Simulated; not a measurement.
The lawrencium ion Lr2+, 101 electrons, occupied as [Rn] 5f14 7s1.

All-electron calculation, scalar-relativistic Kohn-Sham, r2SCAN, spin-polarised, spherical densities, finite nucleus; open shells are filled with parallel spins first (spin-orbit coupling, left out, can overturn this in heavy ions); meta-GGA in the generalised Kohn-Sham scheme; Fermi nuclear charge, rms radius 5.95 fm (estimated from 0.836 A^(1/3) + 0.57 fm). Program: a radial shooting solver on a logarithmic mesh with Libxc functionals.

Energy parts (hartree):
part                       energy
total                 -37495.9036
kinetic                46614.4081
electron-nucleus      -97187.2069
Hartree                13658.5252
exchange-correlation    -581.6301

Orbitals (lengths in bohr, moments of r in powers of bohr; r(max) is where P^2 peaks):
1s up: occ. 1; eigenvalue (hartree) -5656.624; <r^2> 0.0001869; r(max) 0.006490; <1/r> 153.0
1s down: occ. 1; eigenvalue (hartree) -5656.624; <r^2> 0.0001869; r(max) 0.006490; <1/r> 153.0
2s up: occ. 1; eigenvalue (hartree) -1108.797; <r^2> 0.002747; r(max) 0.04014; <1/r> 36.17
2s down: occ. 1; eigenvalue (hartree) -1108.797; <r^2> 0.002747; r(max) 0.04014; <1/r> 36.17
2p up: occ. 3; eigenvalue (hartree) -878.2309; <r^2> 0.002641; r(max) 0.03566; <1/r> 27.99
2p down: occ. 3; eigenvalue (hartree) -878.2307; <r^2> 0.002641; r(max) 0.03566; <1/r> 27.99
3s up: occ. 1; eigenvalue (hartree) -290.7531; <r^2> 0.01766; r(max) 0.1147; <1/r> 13.15
3s down: occ. 1; eigenvalue (hartree) -290.7530; <r^2> 0.01766; r(max) 0.1147; <1/r> 13.15
3p up: occ. 3; eigenvalue (hartree) -228.1679; <r^2> 0.01999; r(max) 0.1205; <1/r> 10.91
3p down: occ. 3; eigenvalue (hartree) -228.1678; <r^2> 0.01999; r(max) 0.1205; <1/r> 10.91
3d up: occ. 5; eigenvalue (hartree) -183.0538; <r^2> 0.01687; r(max) 0.09926; <1/r> 9.950
3d down: occ. 5; eigenvalue (hartree) -183.0536; <r^2> 0.01687; r(max) 0.09926; <1/r> 9.950
4s up: occ. 1; eigenvalue (hartree) -79.51298; <r^2> 0.07966; r(max) 0.2543; <1/r> 5.761
4s down: occ. 1; eigenvalue (hartree) -79.51245; <r^2> 0.07966; r(max) 0.2543; <1/r> 5.761
4p up: occ. 3; eigenvalue (hartree) -59.12641; <r^2> 0.09633; r(max) 0.2774; <1/r> 4.896
4p down: occ. 3; eigenvalue (hartree) -59.12579; <r^2> 0.09633; r(max) 0.2774; <1/r> 4.896
4d up: occ. 5; eigenvalue (hartree) -41.84490; <r^2> 0.1041; r(max) 0.2799; <1/r> 4.405
4d down: occ. 5; eigenvalue (hartree) -41.84423; <r^2> 0.1041; r(max) 0.2799; <1/r> 4.405
4f up: occ. 7; eigenvalue (hartree) -24.73712; <r^2> 0.09727; r(max) 0.2389; <1/r> 4.059
4f down: occ. 7; eigenvalue (hartree) -24.73661; <r^2> 0.09727; r(max) 0.2389; <1/r> 4.059
5s up: occ. 1; eigenvalue (hartree) -19.09511; <r^2> 0.3226; r(max) 0.5156; <1/r> 2.668
5s down: occ. 1; eigenvalue (hartree) -19.09470; <r^2> 0.3225; r(max) 0.5156; <1/r> 2.668
5p up: occ. 3; eigenvalue (hartree) -12.54534; <r^2> 0.4196; r(max) 0.5795; <1/r> 2.251
5p down: occ. 3; eigenvalue (hartree) -12.54501; <r^2> 0.4195; r(max) 0.5795; <1/r> 2.251
5d up: occ. 5; eigenvalue (hartree) -6.53166; <r^2> 0.5605; r(max) 0.6430; <1/r> 1.899
5d down: occ. 5; eigenvalue (hartree) -6.53081; <r^2> 0.5605; r(max) 0.6429; <1/r> 1.900
5f up: occ. 7; eigenvalue (hartree) -1.04966; <r^2> 1.178; r(max) 0.7611; <1/r> 1.351
5f down: occ. 7; eigenvalue (hartree) -1.04704; <r^2> 1.167; r(max) 0.7608; <1/r> 1.354
6s up: occ. 1; eigenvalue (hartree) -3.25924; <r^2> 1.546; r(max) 1.074; <1/r> 1.136
6s down: occ. 1; eigenvalue (hartree) -3.25917; <r^2> 1.546; r(max) 1.075; <1/r> 1.135
6p up: occ. 3; eigenvalue (hartree) -1.73253; <r^2> 2.525; r(max) 1.314; <1/r> 0.8643
6p down: occ. 3; eigenvalue (hartree) -1.72917; <r^2> 2.481; r(max) 1.313; <1/r> 0.8689
6d up: occ. 0; eigenvalue (hartree) -0.57293; <r^2> 6.799; r(max) 1.933; <1/r> 0.5216
6d down: occ. 0; eigenvalue (hartree) -0.53859; <r^2> 6.828; r(max) 1.873; <1/r> 0.5314
7s up: occ. 1; eigenvalue (hartree) -0.68800; <r^2> 10.03; r(max) 2.708; <1/r> 0.4161
7s down: occ. 0; eigenvalue (hartree) -0.61518; <r^2> 10.33; r(max) 2.682; <1/r> 0.4170
7p up: occ. 0; eigenvalue (hartree) -0.42401; <r^2> 16.28; r(max) 3.418; <1/r> 0.3280

The highest occupied level is 7s up at -18.721 eV. The density falls to 0.001 e/bohr^3 at r = 4.04 bohr.

The run behind this took 0.33 s (wall time) on one thread (processor not recorded).
